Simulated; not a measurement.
Question: The mean radii <r> (bohr) of the occupied orbitals of an atom or ion are listed with their occupations. Method: scalar-relativistic Kohn-Sham, PBE, spin-polarised, spherical densities, finite nucleus; Fermi nuclear charge, rms radius of each element as measured or else 0.836 A^(1/3) + 0.57 fm; computed with a radial shooting solver on a logarithmic mesh with Libxc functionals.

| orbital | occ. | <r> |
|---|---|---|
| 1s up | 1 | 0.01433 |
| 1s down | 1 | 0.01433 |
| 2s up | 1 | 0.06021 |
| 2s down | 1 | 0.06021 |
| 2p up | 3 | 0.05562 |
| 2p down | 3 | 0.05562 |
| 3s up | 1 | 0.1553 |
| 3s down | 1 | 0.1553 |
| 3p up | 3 | 0.1588 |
| 3p down | 3 | 0.1588 |
| 3d up | 5 | 0.1442 |
| 3d down | 5 | 0.1442 |
| 4s up | 1 | 0.3377 |
| 4s down | 1 | 0.3377 |
| 4p up | 3 | 0.3624 |
| 4p down | 3 | 0.3623 |
| 4d up | 5 | 0.3771 |
| 4d down | 5 | 0.3770 |
| 4f up | 7 | 0.3781 |
| 4f down | 7 | 0.3778 |
| 5s up | 1 | 0.7105 |
| 5s down | 1 | 0.7106 |
| 5p up | 3 | 0.7971 |
| 5p down | 2 | 0.7973 |
| 5d up | 5 | 0.9384 |
| 5d down | 5 | 0.9376 |
| 6s up | 1 | 1.502 |
| 6s down | 1 | 1.498 |
| 6p up | 3 | 1.744 |
| 6p down | 1 | 1.750 |

Name the element and its charge. Open shells, if any, are filled with parallel spins first.

Answer: Z = 89, actinium, charge +6: Ac6+ in [Kr] 4d10 4f14 5s2 5p5 5d10 6s2 6p4. The 1s radius gives Z: for a bare nucleus <r> = (2 gamma + 1)/(2Z) with gamma = sqrt(1 - (Z/c)^2), 0.01416 bohr for Z = 89, and screening makes it slightly larger (0.01433 here). The occupations add up to 83, and the charge is Z minus that.

Timing: the run behind this took 0.28 s (wall time) on one thread (processor not recorded).
